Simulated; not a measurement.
**Energy profile**

The step: CH₅BOS ([CH3][O][BH][SH]) → CH₄O ([CH3][OH]) + BHS ([BH][S]) (still joined by a long B–O bond); bonds formed: O2–H5; bonds broken: S4–H5; bonds weakened to dative contacts: B1–O2 (atoms numbered as in the saddle structure below).

```xyz
9
angstrom
B -1.0571 -0.7282 0.5040
O -0.3809 0.3051 -0.3210
C 1.0272 0.2842 -0.5844
S -1.9596 0.1925 1.6489
H -0.8995 0.9832 0.4788
H -0.8422 -1.8683 0.2429
H 1.2747 -0.6720 -1.0443
H 1.5852 0.4057 0.3463
H 1.2520 1.0977 -1.2712
```

Electronic energies by CCSD(T) at an estimated basis limit (MP2 extrapolated from triple and quadruple zeta, plus CCSD(T) − MP2 in triple zeta), on PBE0-D4/def2-TZVP structures; CH₅BOS, singlet; no counterpoise correction. Basis: def2-TZVPP and def2-QZVPP; cores frozen in the correlated methods. Extrapolation: Hartree–Fock as exp(−7.88 √X), correlation as X^−2.97.

(1) Give the profile in kJ/mol, counted from the start structure. (Judge from chemistry; the value comes from the calculation.)

T1 diagnostic: at most 0.020.

## Answers

(1) Computed:
| point | kJ/mol |
| --- | --- |
| start structure | 0.0 |
| saddle | 181.7 |
| end structure | 149.1 |
| separated: BHS (linked as [BH][S]; B1, S4, H6; singlet) + CH₄O (linked as [CH3][OH]; O2, C3, H5, H7, H8, H9; singlet) | 178.0 |

For scale, one of the runs: CCSD(T)/def2-TZVPP, 205 basis functions, launched by `dft run in.yaml --threads 4 --pin off --events-out ev --progress --plain --max-ram 9574MiB`. Time: 53 s of wall clock on 4 CPU threads of an Arm Neoverse V1; the host was shared. Peak host memory: 2.7 GiB.
